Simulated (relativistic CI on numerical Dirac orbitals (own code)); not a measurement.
What each ingredient does to the levels of Rg LI

Base calculation: Dirac-Coulomb-Breit CI, orbitals from a KLI potential per configuration, a model potential for QED, unscaled Slater integrals.

CI space (outside the closed core [Kr]): 4d¹⁰4f¹⁴5s, 4d¹⁰4f¹⁴5p, 4d¹⁰4f¹⁴5d, 4d¹⁰4f¹³5s², 4d¹⁰4f¹⁴5f, 4d¹⁰4f¹⁴5g, 4d¹⁰4f¹²5s5p², 4d¹⁰4f¹³5s5p, 4d¹⁰4f¹³5p², 4d¹⁰4f¹²5s²5p, 4d¹⁰4f¹²5s5d², 4d⁹4f¹⁴5s², 4d¹⁰4f¹³5p5d, 4d¹⁰4f¹⁴6s, 4d¹⁰4f¹³5s5d, 4d¹⁰4f¹²5s²5d. Levels of other configurations are missing.

Variants: (1) QED terms removed; (2) non-relativistic limit. Shifts of the energy above 4d¹⁰4f¹⁴5s ²S1/2, in eV, for the lowest level and the first level of each name with at least 55 % of one term (blank where a level changes its place among those of its configuration and J or its character, or is not in the variant):

| Level | Base | Δ(1) | Δ(2) |
| --- | --- | --- | --- |
| 4d¹⁰4f¹⁴5s ²S1/2 | 0.000 | 0.000 | 0.000 |
| 4d¹⁰4f¹⁴5p ²P°1/2 | 111.800 | +1.756 | -26.071 |
| 4d¹⁰4f¹⁴5p ²P°3/2 | 374.816 | +1.813 | -289.086 |
| 4d¹⁰4f¹³5s² ²F°7/2 | 385.908 | -2.580 | +414.518 |
| 4d¹⁰4f¹³5s² ²F°5/2 | 421.663 | -2.695 | +378.763 |
| 4d¹⁰4f¹³5s5p ⁴G5/2 | 521.279 | -0.919 | +353.340 |
| 4d¹⁰4f¹⁴5d ²D3/2 | 542.559 | +2.338 | -302.015 |
| 4d¹⁰4f¹⁴5d ²D5/2 | 587.559 | +2.299 | -347.015 |
| 4d¹⁰4f¹³5s5p ⁴G11/2 | 750.263 | -0.746 | +124.356 |
| 4d¹⁰4f¹³5s5p ²D3/2 | 752.412 | -0.747 | +124.217 |
| 4d¹⁰4f¹³5s5p ⁴D1/2 | 784.367 | -0.862 | +88.370 |
| 4d¹⁰4f¹³5s5p ⁴D3/2 | 786.716 | -0.862 |  |
| 4d¹⁰4f¹⁴5f ²F°5/2 | 790.749 | +2.414 | -349.916 |
| 4d¹⁰4f¹⁴5f ²F°7/2 | 803.445 | +2.371 | -362.612 |
| 4d¹⁰4f¹³5s5p ²F5/2 | 804.215 | -0.859 |  |
| 4d¹⁰4f¹³5p² ²H°11/2 | 870.265 | +1.011 | +98.445 |
| 4d¹⁰4f¹³5p² ²P°3/2 | 870.376 | +1.009 |  |
| 4d¹⁰4f¹³5p² ²D°5/2 | 871.779 | +1.015 |  |
| 4d¹⁰4f¹³5p² ²G°9/2 | 874.381 | +1.016 |  |
| 4d¹⁰4f¹²5s²5p ⁴G°11/2 | 883.742 | -3.398 |  |
| 4d¹⁰4f¹³5p² ⁴F°3/2 | 902.600 | +0.924 |  |
| 4d¹⁰4f¹³5p² ²P°1/2 | 905.619 | +0.897 | +60.633 |

At this charge energies of transitions that change n are usually good to better than 1 %, and those within a shell (Δn = 0) to a few per cent.

Ionisation energy from the two ground configurations alone: base 2476.33 eV; QED terms removed 2478.68 eV.

LS names give the leading component of a level, which can be under half, so a name can repeat, a term be missing and a line seem to break the LS rules.

Cost: 3 timed runs behind this took 2 to 2.8 s of wall time each, on one thread (processor not recorded).
